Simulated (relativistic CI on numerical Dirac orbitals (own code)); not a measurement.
# Slater and spin-orbit integrals, Cf42+

These numbers are calculated, not measured: Dirac-Coulomb-Breit CI, KLI orbitals optimised for each configuration, QED by a radiative potential, unscaled Slater integrals (own radial code, finite nucleus).

Slater integrals F^k, G^k are unscaled and averaged over j, outside the closed core [Ar] 3d10; ζ comes from projecting the Hamiltonian with its Breit term on Σ l·s of the shell.

- 4s²4p⁶4d¹⁰4f¹⁰: F^2(4f,4f) = 362640, F^4(4f,4f) = 236870, F^6(4f,4f) = 173380, ζ(4f) = 42102 cm⁻¹; <r>(4f) = 0.2906, <r^2>(4f) = 0.09647 (bohr units).
- 4s²4p⁶4d⁹4f¹¹: ζ(4d) = 211440, F^2(4f,4f) = 362140, F^4(4f,4f) = 236520, F^6(4f,4f) = 173110, F^2(4d,4f) = 325360, F^4(4d,4f) = 211280, G^1(4d,4f) = 336780, G^3(4d,4f) = 230830, G^5(4d,4f) = 169140, ζ(4f) = 41834 cm⁻¹; <r>(4d) = 0.3085, <r^2>(4d) = 0.1091, <r>(4f) = 0.2909, <r^2>(4f) = 0.0967 (bohr units).
- 4s²4p⁶4d¹⁰4f⁹5s: F^2(4f,4f) = 365100, F^4(4f,4f) = 238570, F^6(4f,4f) = 174660, ζ(4f) = 42744, G^3(4f,5s) = 50084 cm⁻¹; <r>(4f) = 0.2889, <r^2>(4f) = 0.09534, <r>(5s) = 0.5157, <r^2>(5s) = 0.297 (bohr units).

Averages of the first 10 configurations, taken without configuration mixing, which lowers the lowest level and can move excited configurations by several eV; other configurations of the list can lie among them:

| Configuration | Parity | States | Average energy above the lowest level (eV) |
| --- | --- | --- | --- |
| 4s²4p⁶4d¹⁰4f¹⁰ | even | 1001 | 45.6 |
| 4s²4p⁶4d⁹4f¹¹ | odd | 3640 | 459.6 |
| 4s²4p⁶4d¹⁰4f⁹5s | odd | 4004 | 373.0 |
| 4s²4p⁶4d⁸4f¹² | even | 4095 | 877.0 |
| 4s²4p⁶4d¹⁰4f⁸5s² | even | 3003 | 715.7 |
| 4s²4p⁵4d¹⁰4f¹¹ | even | 2184 | 914.6 |
| 4s4p⁶4d¹⁰4f¹¹ | odd | 728 | 1340.8 |
| 4s²4p⁴4d¹⁰4f¹² | even | 1365 | 1784.5 |
| 4s²4p⁵4d⁹4f¹² | odd | 5460 | 1328.6 |
| 4p⁶4d¹⁰4f¹² | even | 91 | 2639.9 |

Timing: the calculation behind this took 1.2 s (wall time) on one thread (processor not recorded).
